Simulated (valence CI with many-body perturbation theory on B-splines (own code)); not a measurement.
The numbers below are computed, except where a source is named.
# Sensitivity of CI+MBPT for Cn98+

Level of theory: relativistic CI+MBPT: four valence electrons over a frozen Dirac-Fock core [Ne], radial functions for each j: 6 s, 6 p, 5 d, 3 f, 1 g, with the one-electron correlation potential Σ1, the two-electron term Σ2, the three-electron term Σ3, Breit, model QED; selected CI, second order for the rest, scaled by the run's own slope (own B-spline code, finite nucleus).

No measured spectrum was set against this ion. As an estimate, large intervals hold to a few tenths of a per cent, small ones and those within an open d or f shell to about a per cent. The start configuration was taken from a lighter ion of the sequence.

The reference run has the lowest level (3s^2 3p1/2^2) J=0 and an ionisation energy of 19337.5 eV. Its largest variational space holds 9997 state functions.

Levels are named by their leading jj configuration (3d3/2^4 stands for four electrons in 3d with j = 3/2), which in mixed levels can hold well under half, so a name can repeat and another be missing.

Changed runs:
A. correlating orbitals by l 3 3 3 2 1 → 4 4 0 0 0
B. Breit term on → off
C. scale of Σ1 1 → 0
D. start configuration 3s2 3p2 → 3s4 (bad on purpose)

Excitation energies of the reference run in eV, and shifts in cm⁻¹:

| Level | Reference | A | B | C |
| --- | --- | --- | --- | --- |
| (3s^2 3p1/2 3p3/2) J=1 | 2982.7 | -528 | +276333 | -6109 |
| (3s^2 3p1/2 3p3/2) J=2 | 2995.5 | +214 | +292176 | -6097 |
| (3s 3p1/2^2 3p3/2) J=2 | 3313.4 | -275 | +113421 | -1942 |
| (3s 3p1/2^2 3p3/2) J=1 | 3348.9 | +1113 | +140794 | -2117 |
| (3s^2 3p1/2 3d3/2) J=2 | 3355.5 | +2196 | +290923 | -2560 |
| (3s^2 3p1/2 3d3/2) J=1 | 3450.5 | +3905 | +231335 | -2405 |
| (3s 3p1/2^2 3d3/2) J=1 | 3695.8 | +2974 | +88952 | +1606 |
| (3s 3p1/2^2 3d3/2) J=2 | 3709.9 | +3395 | +103119 | +1601 |
| (3s^2 3p1/2 3d5/2) J=2 | 3935.8 | +2162 | +351535 | -6192 |
| (3s^2 3p1/2 3d5/2) J=3 | 3940.9 | +3004 | +378109 | -6208 |
| (3s 3p1/2^2 3d5/2) J=3 | 4267.8 | +3055 | +189855 | -2005 |
| (3s 3p1/2^2 3d5/2) J=2 | 4294.7 | +4105 | +176286 | -2005 |
| Ionisation energy (eV) | 19337.5 | -0.32 | +54.6 | -1.8 |

Run D: It gave no result: a shell was given more electrons than it holds. The program said: "a valence shell holds more than 4l+2 electrons".

Cost: 4 of the runs behind this took 6.9 to 11 s of wall time each, on one thread of Arm Neoverse V2. The hosts were shared, so the times are rough.
